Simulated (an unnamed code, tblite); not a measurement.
Removing an electron: CoF(CO)4 (CoC₄O₄F). Charge 0, multiplicity 1. Geometry: r2SCAN-D4/def2-SVP. The unnamed code, gas phase; energy differences of separate SCF runs; the oxidised species was run as a doublet alone.

```xyz
10

Co    0.0176    0.0601    0.0339
F     0.4765    1.6316    0.9164
C    -0.4164   -1.4256   -0.8004
O    -0.6990   -2.3930   -1.3435
C    -1.5989    0.8797   -0.1486
O    -2.5486    1.5121   -0.1866
C     0.4326   -0.7124    1.6305
O     0.7247   -1.0531    2.6803
C     1.3724    0.5384   -1.0857
O     2.2390    0.9622   -1.6963
```

The xTB rows come from tblite.

```csv
level,−HOMO (eV),vertical IE (eV),−LUMO (eV),HOMO–LUMO gap (eV)
GFN2-xTB,11.10,13.98,8.45,2.65
r2SCAN-D4/def2-TZVP,6.70,9.31,3.82,2.89
PBE0-D4/def2-TZVP,7.87,9.11,2.25,5.62
```

Estimate the rows for GFN1-xTB, PBE-D4/def2-TZVP.


```
           level  −HOMO (eV)  vertical IE (eV)  −LUMO (eV)  HOMO–LUMO gap (eV)
        GFN1-xTB       12.72             15.84        9.81                2.90
PBE-D4/def2-TZVP        6.43              9.32        3.98                2.46
```

 Raw xTB energy differences between charge states are shifted by several eV; the methods need an empirical correction for them.

The unnamed code was a development build.
